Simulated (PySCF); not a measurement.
## A search over the determinants of AtC

Unrestricted PBE0; At def2-SVPD with ECP60, C def2-SVPD; scalar-relativistic core potentials (PySCF 2.14). Outer shells of the fragments: At 5d10 6s2 6p5; C 2s2 2p2.

Followed along the bond (rough minima from three points):

```csv
2Ms+1,unpaired,⟨S²⟩ at the start,R at minimum (Å),Te (eV)
2,π ↑,0.76,2.15,0.00
4,"σ ↑, π ↑↑",3.76,2.16,1.41
```

Solutions found at the starting distance of 2.135 Å, counted from the lowest of them; the search is not exhaustive and high or unbound solutions are not listed, so other states can lie among these:

```
2Ms+1   unpaired   term  E (eV)  ⟨S²⟩  ⟨Lz²⟩  μ (D)
    2        π ↑     ²Π    0.00  0.76   1.02  -1.95
    4  σ ↑, π ↑↑    ⁴Σ⁻    1.41  3.76   0.00  -1.32
    2  σ ↑, π ↑↓  mixed    2.44  1.76   2.01  -1.83
    2  σ ↓, π ↑↑  mixed    2.50  1.78   0.00  -1.99
    4      π ↑↑↑     ⁴Π    2.70  3.76   1.00  -3.86
    2      π ↑↑↓  mixed    3.13  1.76   3.02  -3.83
    2        σ ↑  mixed    3.69  0.76   2.00  -2.22
    4  σ ↑↑, π ↑     ⁴Π    4.50  3.80   1.01   0.79
    4  σ ↑, π ↑↑  mixed    5.21  3.76   2.01  -1.36
    4  σ ↑, π ↑↑  mixed    5.50  3.76   2.01  -1.16
    2        π ↑     ²Π    7.34  0.79   1.01  -2.51
```

A term symbol is given only where ⟨S²⟩ and ⟨Lz²⟩ are close to those of a pure state; real π, δ and φ orbitals otherwise mix terms. A positive dipole means At(−)C(+).

These are scalar-relativistic numbers at best; spin–orbit coupling would shift them, the dissociation energy most. Counting both spins, an empty level lies below a filled one in some of these solutions, because spin and occupation are held.

Run time: the PySCF run behind this (2 atoms in its input) took 9.2 s of wall time on one thread of Arm Neoverse V1. The host was shared, so the time is rough.
